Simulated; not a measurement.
Saddle point of CH$_{7}$NO$_{2}$Si, closed shell (CH₇NO₂Si ([CH3][Si]([NH2])([OH])[OH]) → CH₄O₂Si ([CH2][Si]([OH])[OH]) + NH₃ (still joined by a long Si–N bond); bonds formed: N2–H4; bonds broken: C3–H4; bonds weakened to dative contacts: Si1–N2), PBE0-D4/def2-TZVP structure:

Si1  (-0.437, 0.249, -0.181)
N2  (1.224, 0.292, 0.703)
C3  (-0.518, -1.493, 0.107)
H4  (0.972, -0.867, 0.532)
O5  (-1.347, 1.426, 0.507)
O6  (-0.089, 0.757, -1.708)
H7  (2.025, 0.628, 0.182)
H8  (1.268, 0.616, 1.662)
H9  (-0.835, -1.783, 1.113)
H10  (-0.952, -2.158, -0.637)
H11  (-1.354, 2.278, 0.067)
H12  (0.043, 0.057, -2.349)
(Å)

Energies are electronic, without zero-point energy. Barriers and step energies count from the start structure reached by relaxing down the imaginary mode; all methods use the PBE0-D4 structures, on which another method's saddle can fall below an end. Program: an electronic-structure code. Basis: def2-TZVPP, with def2-QZVPP for the basis limit. Cores are frozen in the correlated methods. B3LYP uses VWN-RPA correlation. Extrapolation: Hartree–Fock as exp(−7.88 √X), correlation as X^−2.97.

```json
{"method": "SPW92", "barrier (kJ/mol)": "243.8", "step energy (kJ/mol)": "208.0"}
{"method": "PBE-D4", "barrier (kJ/mol)": "260.4", "step energy (kJ/mol)": "212.6"}
{"method": "BLYP-D4", "barrier (kJ/mol)": "274.5", "step energy (kJ/mol)": "216.6"}
{"method": "r2SCAN-D4", "barrier (kJ/mol)": "279.1", "step energy (kJ/mol)": "223.6"}
{"method": "B97M-V", "barrier (kJ/mol)": "289.5", "step energy (kJ/mol)": "223.8"}
{"method": "PBE0-D4", "barrier (kJ/mol)": "?", "step energy (kJ/mol)": "223.3"}
{"method": "B3LYP-D4", "barrier (kJ/mol)": "?", "step energy (kJ/mol)": "225.4"}
{"method": "r2SCAN0-D4", "barrier (kJ/mol)": "290.7", "step energy (kJ/mol)": "229.6"}
{"method": "BHLYP-D4", "barrier (kJ/mol)": "311.3", "step energy (kJ/mol)": "236.6"}
{"method": "CAM-B3LYP-D4", "barrier (kJ/mol)": "296.3", "step energy (kJ/mol)": "231.1"}
{"method": "wB97X-V", "barrier (kJ/mol)": "?", "step energy (kJ/mol)": "231.6"}
{"method": "wB97M-V", "barrier (kJ/mol)": "289.4", "step energy (kJ/mol)": "224.9"}
{"method": "B2PLYP", "barrier (kJ/mol)": "293.1", "step energy (kJ/mol)": "227.3"}
{"method": "PBE-QIDH", "barrier (kJ/mol)": "293.0", "step energy (kJ/mol)": "229.9"}
{"method": "RPA on PBE", "barrier (kJ/mol)": "293.2", "step energy (kJ/mol)": "224.9"}
{"method": "HF", "barrier (kJ/mol)": "347.4", "step energy (kJ/mol)": "250.2"}
{"method": "MP2", "barrier (kJ/mol)": "291.3", "step energy (kJ/mol)": "226.3"}
{"method": "CCSD", "barrier (kJ/mol)": "305.7", "step energy (kJ/mol)": "231.0"}
{"method": "CCSD(T)", "barrier (kJ/mol)": "295.6", "step energy (kJ/mol)": "226.1"}
```

Task: Fill in the withheld barriers. (To be estimated.)

Result: The calculation gives: PBE0-D4 279.5; wB97X-V 296.5; B3LYP-D4 289.0 kJ/mol. Each is the energy of the saddle less that of the start structure, by the same method.

For comparison, the barrier by CCSD(T) at an estimated basis limit (MP2 extrapolated from triple and quadruple zeta, plus CCSD(T) − MP2 in triple zeta) is 295.6 kJ/mol.

T1 diagnostic: at most 0.012.

Labels in which every atom is bracketed show which atoms are joined, not bond orders.

For scale, one of the runs: CCSD(T)/def2-TZVPP, 264 basis functions, launched by `dft run in.yaml --threads 8 --pin off --events-out ev --progress --plain --max-ram 19148MiB`. Hardware: 8 CPU threads of an Arm Neoverse V1, shared host. Wall time 2 min; peak host memory 6.7 GiB.
